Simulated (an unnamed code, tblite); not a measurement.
Cost and result up the ladder for fac-W(N2)3(CO)3 (WC3N6O3) (13 atoms). The state is a singlet with charge 0. Geometry: PBE-D4/def2-SVP.

```
atom   x (Å)   y (Å)   z (Å)
  W1   0.015   0.012   0.021
  N2   0.729  -1.485  -1.308
  N3   1.109  -2.279  -2.011
  C4  -0.678   1.436   1.278
  O5  -1.067   2.256   2.006
  N6  -1.774  -1.115   0.240
  N7  -2.722  -1.713   0.358
  C8   1.715   1.083  -0.203
  O9   2.694   1.700  -0.320
 N10  -0.872   0.989  -1.646
 N11  -1.342   1.508  -2.530
 C12   0.853  -0.929   1.601
 O13   1.339  -1.461   2.514
```

The unnamed code on 2 threads of AMD EPYC 7R13 on a shared host and a share (18 GiB) of an NVIDIA H100 80GB HBM3; xTB runs through tblite. Times are rough, summed over both states, and most runs start from the orbitals of an earlier one. RPA@PBE/def2-TZVP serves as the yardstick here, not as an exact answer. Differences are given only for rows in sets of like size (and for xTB, whose basis is part of the method), since another set adds its own error. The other state is a triplet at its own geometry, which has other bonds, so the gap mixes isomer and spin.

In the def2 sets W takes a core potential; there is no spin–orbit coupling. The xTB rows come from tblite. Correlated methods freeze 12 core orbitals; core or outer-core shells of W are correlated, in sets that lack core-valence functions. The rows differ in basis, and correlated rows in double-zeta sets carry the largest basis error. Single mean-field runs in def2-TZVP are fitted with def2-universal-jkfit. The name describes the singlet; other states may take another shape.

Run but left out: HF/def2-SVP, HF/def2-TZVP, MP2/def2-SVP, MP2/def2-TZVP (triplet: ⟨S²⟩ 2.37 to 2.39, where a pure state has 2.00).

Correlated methods converge slowly with the basis, most of all in double-zeta sets.

xTB has no spin-polarisation term.

```
                               level  functions  wall time  triplet − singlet (eV)  difference from RPA@PBE/def2-TZVP (eV)                                                                            remarks
                            GFN1-xTB         57          –                    3.40                                    1.05                                                                                  –
                            GFN2-xTB         57          –                    3.13                                    0.78                                                                                  –
                   BLYP-D4/def2-TZVP        412      9.2 s                    2.46                                    0.11                                                                                  –
CAM-B3LYP-D4/def2-TZVP (with forces)        412       10 s                    2.29                                   -0.07                                                                                  –
     PBE0-D4/def2-TZVP (with forces)        412       11 s                    2.44                                    0.08                                                                                  –
                    PBE-D4/def2-TZVP        412       11 s                    2.54                                    0.18                                                                                  –
                 r2SCAN-D4/def2-TZVP        412       11 s                    2.49                                    0.13                                                                                  –
                 revPBE-D4/def2-TZVP        412       14 s                    2.46                                    0.11                                                                                  –
                   RPA@PBE/def2-TZVP        412       18 s                    2.35                                    0.00                                           test for broken spin undecided (singlet)
                    CCSD(T)/def2-SVP        200       47 s                    2.55                                       –  spin-contaminated (⟨S²⟩ 2.39) (triplet), test for broken spin undecided (singlet)
```
